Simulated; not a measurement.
Reaction (substitution at a C–O bond): `B[SiH](F)OC` + `C[NH][GaH2]` → `C[N](C)[GaH2]` + `B[SiH](O)F`

Program: an electronic-structure code. Geometries: PBE0-D4/def2-TZVP. ΔE: electronic, gas phase. CBS: MP2 limit from def2 TZ/QZ plus the TZ coupled-cluster correction, frozen cores. DFT in def2-TZVPP. B3LYP here is the variant with VWN-RPA as its local correlation; programs differ in this. For Ga outer-core shells are correlated without core-valence functions, which leaves a few kJ/mol of doubt a bond. Scalar relativity is left out up to krypton. Each species was taken in one conformer, which may not be the lowest.

```
      level  ΔE (kJ/mol)
LDA (SPW92)        -34.6
    BLYP-D4        -24.6
   B3LYP-D4        -23.3
HF/def2-SVP         -9.7
```

Question: What does CCSD(T)/CBS give? (Best estimate.)

Answer: the program gave: -28.4 kJ/mol. The listed levels differ from it by -6.2, 3.8, 5.1, 18.7 kJ/mol.

Question: What do rigid-rotor, harmonic-oscillator terms from PBE0-D4/def2-TZVP frequencies (298.15 K, 1 bar) make of the CCSD(T)/CBS value? (An estimate is asked.)

Answer: The calculation gave: ΔZPE = -0.8 kJ/mol, ΔH = -30.8 kJ/mol, ΔS = -25 J/(mol·K), ΔG = -23.4 kJ/mol.

Largest T1 diagnostic among the species: 0.015.

Leaving LDA and LC-ωPBE aside and taking each functional with its dispersion term where it has one, the values, not all of them listed here, spread over 10.0 kJ/mol, from revPBE-D4 to BHLYP-D4. LDA lies −8.0 kJ/mol from PBE without D4. In def2-TZVPP, CCSD(T) changes the Hartree–Fock value by −18.0 kJ/mol (the triples alone add −2.5 kJ/mol) and MP2 changes it by −22.7 kJ/mol.

CCSD(T)/CBS has its own doubt, a few kJ/mol and more with outer-core shells, so smaller differences from it don't rank the levels.

Wall times of runs on species here (8 to 12 atoms): revPBE-D4/def2-TZVPP single point (4 runs), 1.3 to 2.7 s each; LC-wPBE/def2-TZVPP single point (4 runs), 1.8 to 3 s each; BHLYP-D4/def2-TZVPP single point (4 runs), 1.9 to 3.3 s each; CCSD(T)/def2-SVP single point (4 runs), 2.4 to 8 s each; PBE0-D4/def2-TZVP relaxation (4 runs), 15 to 49 s each; PBE0-D4/def2-TZVP vibrational analysis (4 runs), 68 s to 2.8 min each. They ran on 2 to 4 threads of Arm Neoverse V1 (where recorded). Some hosts were shared with other jobs. The program was a development build.
